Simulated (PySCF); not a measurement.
Cost against size for one kind of job: PySCF, GIAO PBE0/pcSseg-1 NMR shielding, non-relativistic, gas phase; work: shieldings, charges and field gradients. Hardware: one thread, x86-64 server, no GPU (shared host). Other jobs ran on the host; a repeat could differ by tens of per cent or more.

```
    species (SMILES)  atoms  electrons  basis functions  SCF cycles  wall time
         C/C=C\C[S-]     12         48              127          14      9.0 s
         C=C(C)C[S-]     12         48              127          14       11 s
     CCS(=O)(=O)[O-]     11         58              134          14          ?
    FC(F)(F)C(F)(F)F      8         66              136          12       11 s
 CS[SiH2]O[Si@H](N)O     16         82              185          14       40 s
  Nc1nc(C(F)(F)F)cs1     13         84              192          14       36 s
    CO[B-](OC)(OC)OC     21         74              213          13       33 s
C#C[PH+](C(C)C)C(C)C     25         78              240          13          ?
```

Estimate the withheld figures.

`CCS(=O)(=O)[O-]`: 9.9 s; `C#C[PH+](C(C)C)C(C)C`: 38 s.

With all rows, how does the wall time grow with the number of basis functions N?

A straight line through log(time) against log(N) has slope 2.5 between N = 127 and 240, and the rows scatter about it by a factor of about 1.3 (standard error of the fit). This is a fit to these rows, whose iteration counts differ, not the method's formal scaling.

Cost: 8 timed runs behind this (PBE0/pcSseg-1 NMR shielding; inputs of 8 to 25 atoms) took 9 to 40 s of wall time each (median 22 s), on one thread (processor not recorded).
